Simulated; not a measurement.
Input:

Input:
```yaml
crystal:
  periodic: [false, false, false]
  atoms:
    - {symbol: C, position_ang: [0.26028558, 0.04299439, -0.21408342]}
    - {symbol: O, position_ang: [0.45196369, 0.10638452, 0.94856807]}
    - {symbol: H, position_ang: [-0.68859204, -0.17611612, -0.72170587]}
basis:
  gaussian:
    orbitals: def2-TZVP
hamiltonian:
  xc: b3lyp
  dispersion: d3bj
magnetization: {spin_polarized: true, initial_magnetization: 1}
relax: {f_tol: 0.002, max_steps: 150}
```

Task: What final total energy does it print?

Result: -113.90532 Eh (B3LYP-D3(BJ)/def2-TZVP). The basis has 68 functions.
